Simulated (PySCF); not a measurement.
**Ra: excitation energy**

Ra [Rn] 7s2 (1S) → Ra [Rn] 6d2 (3F), as a difference of total energies. All numbers are calculated (PySCF 2.14, the spin-free X2C one-electron Hamiltonian (Gaussian nucleus), in aug-cc-pwCVTZ-X2C). Correlated levels: valence and next inner shell: [Xe] 4f14 5d10 frozen. The calculations carry no spin-orbit coupling.

```
                                method  excitation energy (eV)
                                   UHF                   3.337
    MP2 (valence and next inner shell)                   3.893
SCS-MP2 (valence and next inner shell)                   3.981
   CCSD (valence and next inner shell)                   3.790
CCSD(T) (valence and next inner shell)                   3.859
```

Problem. How much does correlation contribute at CCSD(T) (valence and next inner shell)?

Solution. 3.859 − (3.337) = 0.522 eV, measured against UHF.

A first-order spin-orbit estimate (lowest level to lowest level, LS coupling) adds -0.131 eV.
